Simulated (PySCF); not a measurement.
**A survey of 17O NMR shifts**

PySCF 2.14 calculation with coordinates at the GFN2-xTB level and NMR shieldings at PBE0/pcSseg-1/GIAO; fast rotation and ring inversion assumed for equivalent nuclei, single conformer, no relativistic terms, isolated molecule.

Shieldings were converted by a linear fit to measured shifts: 17O: δ = 266.70 − 0.911σ (rms 10.7 ppm, 155 shifts, 12.2 ppm with the 3 outliers that the fit left out vs liquid water, solution or neat liquid). A few per cent of atoms miss by over 2 rms, more outside the fitted compound classes.

Give the 17O shifts of `Cc1nnc(C2CC2)o1`, `CO/C(F)=C\OC(C)=O`, `C=C(Cl)OCOC=O`, `COc1ccc(P=C=O)cc1`, `COc1cc(C)cnn1`, `c1cc(Pc2ccoc2)co1`, `COc1cpccn1`, `COc1oc2ccccc2p1`, `CCc1csc(=S)o1`.

Results:


| compound | environment | δ (ppm) |
| --- | --- | --- |
| Cc1nnc(C2CC2)o1 | aromatic ring oxygen | 247.7 |
| [CH3:1][O:2]/[C:3]([F:4])=[CH:5]\[O:6][C:7]([CH3:8])=[O:9] | O9: ester carbonyl oxygen | 373.2 |
| [CH3:1][O:2]/[C:3]([F:4])=[CH:5]\[O:6][C:7]([CH3:8])=[O:9] | O6: ester alkoxy oxygen | 152.6 |
| [CH3:1][O:2]/[C:3]([F:4])=[CH:5]\[O:6][C:7]([CH3:8])=[O:9] | O2: ether oxygen | 56.5 |
| [CH2:1]=[C:2]([Cl:3])[O:4][CH2:5][O:6][CH:7]=[O:8] | O8: ester carbonyl oxygen | 369.2 |
| [CH2:1]=[C:2]([Cl:3])[O:4][CH2:5][O:6][CH:7]=[O:8] | O6: ester alkoxy oxygen | 164.7 |
| [CH2:1]=[C:2]([Cl:3])[O:4][CH2:5][O:6][CH:7]=[O:8] | O4: ether oxygen | 97.0 |
| [CH3:1][O:2][c:3]1[cH:4][cH:5][c:6]([P:7]=[C:8]=[O:9])[cH:10][cH:11]1 | O9: carbonyl oxygen | 403.3 |
| [CH3:1][O:2][c:3]1[cH:4][cH:5][c:6]([P:7]=[C:8]=[O:9])[cH:10][cH:11]1 | O2: ether oxygen | 58.4 |
| COc1cc(C)cnn1 | ether oxygen | 70.3 |
| c1cc(Pc2ccoc2)co1 | aromatic ring oxygen (×2) | 241.7 |
| COc1cpccn1 | ether oxygen | 89.5 |
| [CH3:1][O:2][c:3]1[o:4][c:5]2[cH:6][cH:7][cH:8][cH:9][c:10]2[p:11]1 | O4: aromatic ring oxygen | 226.1 |
| [CH3:1][O:2][c:3]1[o:4][c:5]2[cH:6][cH:7][cH:8][cH:9][c:10]2[p:11]1 | O2: ether oxygen | 82.7 |
| CCc1csc(=S)o1 | ring oxygen | 272.4 |

Cost: 9 timed runs behind this (PBE0/pcSseg-1 NMR shielding; inputs of 13 to 18 atoms) took 31 s to 2.4 min of wall time each (median 44 s), on one thread of Arm Neoverse N1 or Arm Neoverse V1 (where recorded). Some hosts were shared with other jobs, which can slow a run.
